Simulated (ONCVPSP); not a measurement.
**Pseudopotentials across the periodic table**

Generated with ld1.x 7.5 (TM, RRKJ, ultrasoft, PAW), atompaw 4.2 or ONCVPSP 4.0.1. The cutoff is in Ry: for ld1.x and atompaw files where the sum of valence levels is converged to 10 mRy in a Bessel basis, for ONCV files where the hardest occupied wave has 1 mHa per electron of residual kinetic energy. The error is the largest all-electron minus pseudo excitation energy over each file’s own test configurations (ionisations up to +4, promotions, holes and added fractions of an electron), all of which were solved. The labels leave out finer settings (local radius, basis sizes, second energies), which also bear on the numbers. Spin-polarised tests are not counted. The rows are a selection from randomly drawn settings: files with unsolved tests, undetermined cutoffs or missed reference levels are left out.

A true bound ghost makes a file unfit for plane-wave use even where its test errors are small: the radial tests pick states by their node count and pass the ghost by.

```tsv
element	potential	cutoff (Ry)	largest error (meV)	bound ghosts
He	ONCV, PBE, scalar-relativistic, rc 0.50/0.55 (sp), local smoothed, core correction no, reference 1s2, qcut 15.9/13.9, projectors 3/2	187	-46	none
Mn	ONCV, PBEsol, scalar-relativistic, rc 1.45/1.05/1.75/1.45 (spdf), local smoothed, core correction yes, reference 3s2 3p6 3d5 4s2, qcut 10.9/11/9.4/8.8, projectors 2/2/2/1	66	+484	none
Sb	ONCV, PBE, scalar-relativistic, rc 1.75/1.45/1.20/1.80 (spdf), local d, core correction yes, reference 4p6 4d10 5s2 5p3, qcut 3.4/10.8/13.7/6.8, projectors 2/2/0/2	98	-36	s
Gd	ONCV, PW91, scalar-relativistic, rc 2.52/2.48/2.42/1.46 (spdf), local smoothed, core correction no, reference 4f6 5s2 5p6 5d2 6s2, qcut 4.3/6.8/4.6/12, projectors 2/2/1/3	131	+356	none
Pu	ONCV, LDA (Perdew-Wang 92), scalar-relativistic, rc 1.70/1.70/1.75/1.10 (spdf), local smoothed, core correction no, reference 5f5 6s2 6p6, qcut 4.2/5.7/5.7/9.5, projectors 3/2/2/3	453	-63	s, p, d, f
```

(1) Fill in the row for Cm: ONCV, PBEsol, scalar-relativistic, rc 1.95/3.10/3.75/1.15 (spdf), local smoothed, core correction yes, reference 5f7 6s2 6p6 6d1 7s1 7p1, qcut 5.8/4.1/4/10.4, projectors 2/2/2/2.

(2) Fill in the row for Pt: ONCV, PBE, scalar-relativistic, rc 1.55/1.15/1.95/0.90 (spdf), local smoothed, core correction no, reference 4f14 5s2 5p6 5d9 6s1, qcut 6.4/7.9/7.5/22.8, projectors 2/3/1/3.

Answers

(1) cutoff 229 Ry, largest error +36 meV, bound ghosts: s, p, d.

(2) cutoff 398 Ry, largest error -5.8 meV, bound ghosts: p.

Time and hardware: 7 timed runs behind this took 3.6 to 9.6 s of wall time each (median 6.1 s), on one thread (processor not recorded).
